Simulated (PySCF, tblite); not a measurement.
Isomers of C7H13OPS, one GFN2-xTB conformer each. Single-point energies are computed at PBE0/pcSseg-1 (PySCF, gas phase, no added dispersion term), electronic only.

Question: Rank them by PBE0/pcSseg-1 energy, lowest first (kJ/mol).
A. `[CH3:1][CH2:2][P:3]1(=[S:4])[CH2:5][CH2:6][C:7](=[O:8])[CH2:9][CH2:10]1` with C1–C2–P3–S4 -57°, C2–P3–C5–C6 166°, P3–C5–C6–C7 -63°, C5–C6–C7–O8 -114°, C6–C7–C9–C10 -65°
B. `[CH3:1][CH2:2][C:3]1=[C:4]([O:5][CH3:6])[P@H:7](=[S:8])[CH2:9][CH2:10]1` with C1–C2–C3–C4 -115°, C3–C4–O5–C6 -175°, C3–C4–P7–S8 134°, C4–P7–C9–C10 -20°, P7–C9–C10–C3 25°, C2–C3–C10–C9 163°
C. `[CH3:1][C:2](=[O:3])[CH2:4][P:5]1[CH2:6][CH2:7][S:8][CH2:9][CH2:10]1` with C1–C2–C4–P5 -77°, C2–C4–P5–C6 -169°, C4–P5–C6–C7 164°, P5–C6–C7–S8 -73°, C6–C7–S8–C9 62°, C7–S8–C9–C10 -62°
D. `[CH3:1][O:2][C:3]1=[C:4]([CH3:5])[CH2:6][P@@:7]([CH3:8])(=[S:9])[CH2:10]1` with C1–O2–C3–C4 -159°, C3–C4–C6–P7 18°, C4–C6–P7–C8 81°, C6–P7–C10–C3 23°, O2–C3–C10–P7 161°
E. `[CH3:1]/[CH:2]=[CH:3]/[P:4]1(=[O:5])[CH2:6][CH2:7][S:8][CH2:9][CH2:10]1` with C2–C3–P4–O5 0°, C3–P4–C6–C7 172°, P4–C6–C7–S8 -70°, C6–C7–S8–C9 67°, C7–S8–C9–C10 -67°
F. `[OH:1][CH2:2][CH2:3][CH2:4][P@@:5]1(=[S:6])[CH:7]=[CH:8][CH2:9][CH2:10]1` with H–O1–C2–C3 67°, O1–C2–C3–C4 52°, C2–C3–C4–P5 -66°, C3–C4–P5–S6 -38°, C4–P5–C7–C8 91°, C7–C8–C9–C10 17°, C8–C9–C10–P5 -24°, C4–P5–C10–C9 -91°
G. `[O:1]=[P:2]1([CH:3]2[CH2:4][CH2:5]2)[CH2:6][CH2:7][S:8][CH2:9][CH2:10]1` with O1–P2–C3–C4 33°, P2–C3–C4–C5 -105°, O1–P2–C6–C7 -62°, P2–C6–C7–S8 -69°, C6–C7–S8–C9 67°
H. `[CH3:1][S:2][CH2:3][P:4]1[CH2:5][CH2:6][C:7](=[O:8])[CH2:9][CH2:10]1` with C1–S2–C3–P4 64°, S2–C3–P4–C5 158°, C3–P4–C5–C6 -93°, P4–C5–C6–C7 49°, C5–C6–C7–O8 110°, C6–C7–C9–C10 20°
I. `[CH3:1][O:2][CH2:3][CH2:4][P:5]1(=[S:6])[CH2:7][CH:8]=[CH:9][CH2:10]1` with C1–O2–C3–C4 163°, O2–C3–C4–P5 -46°, C3–C4–P5–S6 -48°, C4–P5–C7–C8 -86°, P5–C7–C8–C9 -17°, C8–C9–C10–P5 17°, C4–P5–C10–C9 81°
J. `[CH3:1][S:2][CH2:3][P@@:4]1(=[O:5])[CH:6]=[C:7]1[CH:8]([CH3:9])[CH3:10]` with C1–S2–C3–P4 -51°, S2–C3–P4–O5 -49°, C6–C7–C8–C9 116°

Answer: A (0.0), E (80.3), D (83.9), F (89.0), G (97.5), C (105.9), H (127.2), I (128.6), B (144.4), J (273.9).

As drawn, the lowest has a C=O bond, which the highest lacks; the highest has a three-membered ring, a P=O bond and a C=C bond outside aromatic rings, which the lowest lacks. Neighbours about 10 kJ/mol apart or less (C/C=C/P1(=O)CCSCC1 and COC1=C(C)C[P@@](C)(=S)C1; COC1=C(C)C[P@@](C)(=S)C1 and OCCC[P@@]1(=S)C=CCC1; OCCC[P@@]1(=S)C=CCC1 and O=P1(C2CC2)CCSCC1; O=P1(C2CC2)CCSCC1 and CC(=O)CP1CCSCC1; others) can change places with a better method, another conformer or zero-point energy. GFN2-xTB itself gives, in the same order: 19.3, 13.4, 53.0, 73.6, 0.0, 129.0, 147.2, 89.5, 59.6, 244.6. GFN2-xTB puts O=P1(C2CC2)CCSCC1 lowest instead; measured from each level's own lowest isomer, the values differ by up to 97.5 kJ/mol (O=P1(C2CC2)CCSCC1: 0.0 against 97.5).

Which frontier levels, dipoles and rotational constants go with these structures?

```json
{"SMILES": "CCP1(=S)CCC(=O)CC1", "HOMO (eV, PBE0/pcSseg-1)": "-6.68", "LUMO (eV)": "-0.76", "dipole (D)": "3.47", "A, B, C (MHz)": "1655, 674.1, 625.2"}
{"SMILES": "C/C=C/P1(=O)CCSCC1", "HOMO (eV, PBE0/pcSseg-1)": "-6.49", "LUMO (eV)": "-0.41", "dipole (D)": "3.37", "A, B, C (MHz)": "2393, 523.4, 501.6"}
{"SMILES": "COC1=C(C)C[P@@](C)(=S)C1", "HOMO (eV, PBE0/pcSseg-1)": "-6.37", "LUMO (eV)": "0.40", "dipole (D)": "4.42", "A, B, C (MHz)": "1583, 633.8, 539.8"}
{"SMILES": "OCCC[P@@]1(=S)C=CCC1", "HOMO (eV, PBE0/pcSseg-1)": "-6.30", "LUMO (eV)": "-0.44", "dipole (D)": "4.43", "A, B, C (MHz)": "1425, 814.7, 709.3"}
{"SMILES": "O=P1(C2CC2)CCSCC1", "HOMO (eV, PBE0/pcSseg-1)": "-6.54", "LUMO (eV)": "1.01", "dipole (D)": "3.06", "A, B, C (MHz)": "2273, 636.1, 585.6"}
{"SMILES": "CC(=O)CP1CCSCC1", "HOMO (eV, PBE0/pcSseg-1)": "-6.49", "LUMO (eV)": "-0.60", "dipole (D)": "2.87", "A, B, C (MHz)": "2225, 527.6, 474.8"}
{"SMILES": "CSCP1CCC(=O)CC1", "HOMO (eV, PBE0/pcSseg-1)": "-6.35", "LUMO (eV)": "-0.56", "dipole (D)": "3.02", "A, B, C (MHz)": "1696, 663.6, 582.6"}
{"SMILES": "COCCP1(=S)CC=CC1", "HOMO (eV, PBE0/pcSseg-1)": "-6.17", "LUMO (eV)": "0.06", "dipole (D)": "3.93", "A, B, C (MHz)": "1483, 784.3, 668.7"}
{"SMILES": "CCC1=C(OC)[P@H](=S)CC1", "HOMO (eV, PBE0/pcSseg-1)": "-6.46", "LUMO (eV)": "-0.26", "dipole (D)": "3.84", "A, B, C (MHz)": "1613, 685.7, 511.0"}
{"SMILES": "CSC[P@@]1(=O)C=C1C(C)C", "HOMO (eV, PBE0/pcSseg-1)": "-6.51", "LUMO (eV)": "-0.62", "dipole (D)": "4.97", "A, B, C (MHz)": "2049, 492.5, 473.5"}
```

What happens when harmonic zero-point energies from GFN2-xTB frequencies are added?

```tsv
SMILES	ZPE (kJ/mol)	electronic (kJ/mol)	with ZPE (kJ/mol)
CCP1(=S)CCC(=O)CC1	490.1	0.0	0.0
C/C=C/P1(=O)CCSCC1	486.1	80.3	76.4
COC1=C(C)C[P@@](C)(=S)C1	481.9	83.9	75.8
OCCC[P@@]1(=S)C=CCC1	491.3	89.0	90.2
O=P1(C2CC2)CCSCC1	490.5	97.5	97.9
CC(=O)CP1CCSCC1	485.4	105.9	101.2
CSCP1CCC(=O)CC1	486.6	127.2	123.8
COCCP1(=S)CC=CC1	485.8	128.6	124.3
CCC1=C(OC)[P@H](=S)CC1	485.9	144.4	140.2
CSC[P@@]1(=O)C=C1C(C)C	479.9	273.9	263.8
```

The zero-point energies span 11.4 kJ/mol. The lowest isomer stays, but the order above it changes.

As an exercise, what shares would exp(−E/RT) give at 2000 K from these electronic energies alone (no entropy, no degeneracies)?

RT = 16.629 kJ/mol: CCP1(=S)CCC(=O)CC1 97.6 %, C/C=C/P1(=O)CCSCC1 0.8 %, COC1=C(C)C[P@@](C)(=S)C1 0.6 %, OCCC[P@@]1(=S)C=CCC1 0.5 %, O=P1(C2CC2)CCSCC1 0.3 %, CC(=O)CP1CCSCC1 0.2 %, CSCP1CCC(=O)CC1 under 0.1 %, COCCP1(=S)CC=CC1 under 0.1 %, CCC1=C(OC)[P@H](=S)CC1 under 0.1 %, CSC[P@@]1(=O)C=C1C(C)C under 0.1 %.

Wall times with 23 atoms in the input, where recorded: PBE0/pcSseg-1 NMR shielding in PySCF (10 runs), 64 s to 3.3 min each. They ran on one thread of Arm Neoverse V1 (where recorded). Some hosts were shared with other jobs, which can slow a run.
